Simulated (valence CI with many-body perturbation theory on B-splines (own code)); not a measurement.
**Forbidden lines of Rf XXXIII**

Computed by relativistic CI+MBPT: four valence electrons over a frozen Dirac-Fock core [Xe] 4f14, a basis of 9 s, 9 p, 10 d, 8 f, 5 g, 3 h, 1 i functions for each j, with the one-electron correlation potential Σ1 (screened to all orders), the two-electron term Σ2, the three-electron term Σ3, Breit, model QED; selected single and double excitations, second order for the rest (own B-spline code, finite nucleus).

The last digits are not significant, and no measured levels were compared; by estimate large intervals hold to a few tenths of a per cent, small ones and those within an open d or f shell to about a per cent. The list stops below the first excitations out of the core. Only levels of the ground parity were solved; by the run's estimate the other parity begins above the list, which can be wrong where configurations are misplaced.

Lines 51 to 100 of 113 in falling wavelength, among levels below 882700 cm⁻¹, chosen from the decays that carry over 1 % of a level's rate. Wavelengths and rates use the calculated energies. Electric multipoles are in the length gauge, E1 and E2 with the static RPA response of the core. S is in atomic units (e²a₀⁴ for E2 and M2, e²a₀⁶ for E3), for M1 in squared Bohr magnetons. Weak lines are less certain than strong ones. Lines between different terms over intervals too small for the method are left out, as are lines whose strength nearly cancels. The highest levels of a list are the least certain.

Levels are named by their leading jj configuration (3d3/2^4 stands for four electrons in 3d with j = 3/2), which in mixed levels can hold well under half, so a name can repeat and another be missing. Letters in brackets count levels of one name in rising energy.

| λ vac (nm) | Upper | Lower | Type | A (s⁻¹) | S (a.u.) |
| --- | --- | --- | --- | --- | --- |
| 50.16 | (5d3/2 5d5/2^3) J=4 [a] | (5d3/2^2 5d5/2^2) J=4 [a] | M1 | 1.99e+05 | 8.40e+00 |
| 50.12 | (5d3/2 5d5/2^3) J=4 [b] | (5d3/2^2 5d5/2^2) J=4 [c] | M1 | 4.64e+04 | 1.95e+00 |
| 50.08 | (5d3/2^2 5d5/2^2) J=6 | (5d3/2^3 5d5/2) J=4 | E2 | 8.75e+01 | 3.20e-02 |
| 49.90 | (5d3/2^2 5d5/2^2) J=2 [b] | (5d3/2^3 5d5/2) J=3 | M1 | 8.13e+02 | 1.87e-02 |
| 49.59 | (5d3/2^2 5d5/2^2) J=3 [b] | (5d3/2^3 5d5/2) J=2 | M1 | 2.51e+03 | 7.96e-02 |
| 49.27 | (5d5/2^4) J=2 | (5d3/2 5d5/2^3) J=3 [b] | M1 | 2.82e+04 | 6.25e-01 |
| 49.11 | (5d3/2 5d5/2^3) J=3 [b] | (5d3/2^2 5d5/2^2) J=2 [b] | M1 | 3.26e+04 | 1.00e+00 |
| 48.95 | (5d5/2^4) J=4 | (5d3/2 5d5/2^3) J=5 | M1 | 4.84e+04 | 1.90e+00 |
| 48.94 | (5d3/2 5d5/2^3) J=2 [a] | (5d3/2^2 5d5/2^2) J=3 [b] | M1 | 7.40e+04 | 1.61e+00 |
| 48.91 | (5d3/2 5d5/2^3) J=5 | (5d3/2^2 5d5/2^2) J=5 | M1 | 4.28e+04 | 2.04e+00 |
| 48.68 | (5d3/2 5d5/2^3) J=1 [b] | (5d3/2^2 5d5/2^2) J=2 [c] | M1 | 6.66e+04 | 8.55e-01 |
| 48.61 | (5d3/2 5d5/2^3) J=3 [b] | (5d3/2^2 5d5/2^2) J=4 [b] | M1 | 2.48e+04 | 7.38e-01 |
| 48.34 | (5d3/2^2 5d5/2^2) J=3 [b] | (5d3/2^3 5d5/2) J=4 | M1 | 6.68e+04 | 1.96e+00 |
| 48.31 | (5d3/2 5d5/2^3) J=3 [c] | (5d3/2^2 5d5/2^2) J=2 [c] | M1 | 4.90e+04 | 1.44e+00 |
| 48.26 | (5d3/2 5d5/2^3) J=6 | (5d3/2^2 5d5/2^2) J=5 | M1 | 7.23e+04 | 3.92e+00 |
| 48.21 | (5d3/2^2 5d5/2^2) J=2 [b] | (5d3/2^3 5d5/2) J=2 | M1 | 3.56e+04 | 7.40e-01 |
| 48.07 | (5d5/2^4) J=2 | (5d3/2 5d5/2^3) J=2 [a] | M1 | 1.06e+05 | 2.18e+00 |
| 47.76 | (5d3/2 5d5/2^3) J=3 [b] | (5d3/2^2 5d5/2^2) J=3 [b] | M1 | 7.22e+04 | 2.04e+00 |
| 47.63 | (5d3/2 5d5/2^3) J=3 [a] | (5d3/2^2 5d5/2^2) J=2 [a] | M1 | 1.82e+05 | 5.10e+00 |
| 47.49 | (5d3/2^2 5d5/2^2) J=4 [b] | (5d3/2^3 5d5/2) J=4 | M1 | 6.42e+02 | 2.29e-02 |
| 47.29 | (5d3/2 5d5/2^3) J=2 [a] | (5d3/2^2 5d5/2^2) J=1 | M1 | 2.78e+04 | 5.45e-01 |
| 46.94 | (5d3/2^3 5d5/2) J=2 | (5d3/2^4) J=0 | E2 | 4.37e+02 | 4.45e-02 |
| 46.31 | (5d3/2 5d5/2^3) J=2 [b] | (5d3/2^2 5d5/2^2) J=2 [c] | M1 | 7.63e+04 | 1.40e+00 |
| 45.95 | (5d3/2 5d5/2^3) J=5 | (5d3/2^2 5d5/2^2) J=4 [a] | M1 | 2.66e+04 | 1.05e+00 |
| 45.31 | (5d5/2^4) J=4 | (5d3/2 5d5/2^3) J=3 [a] | M1 | 1.25e+05 | 3.87e+00 |
| 45.30 | (5d3/2 5d5/2^3) J=1 [a] | (5d3/2^2 5d5/2^2) J=0 [a] | M1 | 1.42e+05 | 1.46e+00 |
| 45.24 | (5d3/2 5d5/2^3) J=1 [a] | (5d3/2^2 5d5/2^2) J=2 [a] | M1 | 1.58e+05 | 1.63e+00 |
| 44.93 | (5d5/2^4) J=4 | (5d3/2 5d5/2^3) J=4 [a] | M1 | 1.98e+05 | 5.98e+00 |
| 44.09 | (5d5/2^4) J=0 | (5d3/2 5d5/2^3) J=1 [b] | M1 | 3.32e+05 | 1.06e+00 |
| 43.75 | (5d3/2^2 5d5/2^2) J=2 [c] | (5d3/2^3 5d5/2) J=3 | M1 | 1.16e+05 | 1.81e+00 |
| 43.61 | (5d5/2^4) J=2 | (5d3/2 5d5/2^3) J=1 [a] | M1 | 1.43e+05 | 2.19e+00 |
| 43.23 | (5d3/2 5d5/2^3) J=2 [a] | (5d3/2^2 5d5/2^2) J=3 [a] | M1 | 6.45e+04 | 9.65e-01 |
| 43.10 | (5d3/2 5d5/2^3) J=0 | (5d3/2^2 5d5/2^2) J=1 | M1 | 1.46e+05 | 4.33e-01 |
| 42.81 | (5d3/2 5d5/2^3) J=1 [b] | (5d3/2^2 5d5/2^2) J=2 [b] | M1 | 4.83e+03 | 4.22e-02 |
| 42.44 | (5d3/2^2 5d5/2^2) J=2 [c] | (5d3/2^3 5d5/2) J=2 | M1 | 4.03e+04 | 5.71e-01 |
| 42.30 | (5d3/2 5d5/2^3) J=3 [b] | (5d3/2^2 5d5/2^2) J=3 [a] | M1 | 1.96e+04 | 3.85e-01 |
| 42.15 | (5d3/2 5d5/2^3) J=3 [c] | (5d3/2^2 5d5/2^2) J=4 [b] | M1 | 7.90e+03 | 1.53e-01 |
| 41.90 | (5d3/2 5d5/2^3) J=3 [b] | (5d3/2^2 5d5/2^2) J=4 [a] | M1 | 2.19e+04 | 4.19e-01 |
| 41.84 | (5d3/2^2 5d5/2^2) J=4 [c] | (5d3/2^3 5d5/2) J=3 | M1 | 4.18e+04 | 1.02e+00 |
| 41.60 | (5d5/2^4) J=2 | (5d3/2 5d5/2^3) J=3 [a] | M1 | 1.03e+05 | 1.37e+00 |
| 41.26 | (5d3/2^2 5d5/2^2) J=2 [b] | (5d3/2^3 5d5/2) J=1 | M1 | 5.00e+03 | 6.51e-02 |
| 41.00 | (5d3/2 5d5/2^3) J=4 [b] | (5d3/2^2 5d5/2^2) J=3 [b] | M1 | 4.83e+04 | 1.11e+00 |
| 40.96 | (5d3/2 5d5/2^3) J=2 [b] | (5d3/2^2 5d5/2^2) J=2 [b] | M1 | 4.64e+03 | 5.91e-02 |
| 40.57 | (5d3/2 5d5/2^3) J=1 [b] | (5d3/2^2 5d5/2^2) J=1 | M1 | 3.50e+04 | 2.60e-01 |
| 40.42 | (5d3/2 5d5/2^3) J=3 [b] | (5d3/2^2 5d5/2^2) J=2 [a] | M1 | 4.37e+03 | 7.49e-02 |
| 40.02 | (5d3/2 5d5/2^3) J=2 [b] | (5d3/2^2 5d5/2^2) J=3 [b] | M1 | 1.39e+04 | 1.65e-01 |
| 38.91 | (5d3/2 5d5/2^3) J=2 [b] | (5d3/2^2 5d5/2^2) J=1 | M1 | 3.15e+04 | 3.44e-01 |
| 38.47 | (5d3/2 5d5/2^3) J=4 [b] | (5d3/2^2 5d5/2^2) J=5 | M1 | 5.80e+04 | 1.10e+00 |
| 37.50 | (5d3/2^2 5d5/2^2) J=2 [d] | (5d3/2^3 5d5/2) J=3 | M1 | 2.22e+03 | 2.17e-02 |
| 37.50 | (5d3/2^2 5d5/2^2) J=2 [d] | (5d3/2^3 5d5/2) J=3 | E2 | 9.64e+02 | 3.19e-02 |

Timing: the run behind this took 2.6 min (wall time) on one thread of AMD EPYC 7R43 (Zen 3). The host was shared with other jobs.
